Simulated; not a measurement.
`C[CH](C)[GeH]` + `C=COC=O` → `C=COC(C)=O` + `C[CH2][GeH]`  (formal exchange of groups at a C–C bond)

Isolated molecules relaxed with PBE0-D4/def2-TZVP; ΔE leaves out vibrations. CCSD(T)/CBS adds triple-zeta CCSD(T) − MP2 to the extrapolated MP2 energy (def2 sets, frozen cores). Functionals use def2-TZVPP. For Ge outer-core shells are correlated without core-valence functions, which leaves a few kJ/mol of doubt a bond. Scalar relativity is left out up to krypton. Each species was taken in one conformer, which may not be the lowest.

(1) Is it downhill or uphill in electronic energy at CCSD(T)/CBS, and by how much? (Estimate.)

(2) What do these levels give: PBE0-D4, B2PLYP, revPBE, PBE0, r2SCAN0, CCSD(T)/def2-SVP, HF/def2-TZVPP, CCSD(T)/def2-TZVPP, HF/def2-QZVPP, MP2/def2-QZVPP, MP2/CBS(def2), CCSD/CBS(def2)? (An estimate is asked.)

Largest T1 diagnostic among the species: 0.015.

Results:

(1) The program gave: Downhill: ΔE = -41.0 kJ/mol.

(2) The calculation gave: PBE0-D4 -46.3, B2PLYP -46.1, revPBE -49.5, PBE0 -49.4, r2SCAN0 -50.3, CCSD(T)/def2-SVP -39.5, HF/def2-TZVPP -57.3, CCSD(T)/def2-TZVPP -41.1, HF/def2-QZVPP -57.7, MP2/def2-QZVPP -37.8, MP2/CBS(def2) -37.7, CCSD/CBS(def2) -43.2 kJ/mol.

The D4 term adds +6.3 kJ/mol with B3LYP and +3.1 kJ/mol with PBE0; it sums over pairs of atoms, weighted by their polarisabilities, and B3LYP, whose exchange is more repulsive, gets the larger term. In def2-TZVPP, CCSD(T) changes the Hartree–Fock value by +16.2 kJ/mol (the triples alone add +2.2 kJ/mol) and MP2 changes it by +19.5 kJ/mol.

B3LYP here is the variant with VWN-RPA as its local correlation; programs differ in this.

Wall times of runs on species here (9 to 12 atoms): PBE0-D4/def2-TZVPP single point (4 runs), 0.75 to 4.1 s each; PBE0-D4/def2-TZVP relaxation (4 runs), 7 to 68 s each; MP2/def2-QZVPP single point (4 runs), 6 to 44 s each; PBE0-D4/def2-TZVP vibrational analysis (4 runs), 28 s to 3.3 min each. They ran on 2 to 4 threads of various AMD EPYC and Arm Neoverse processors. The hosts were shared, so the times are rough. The program was a development build.
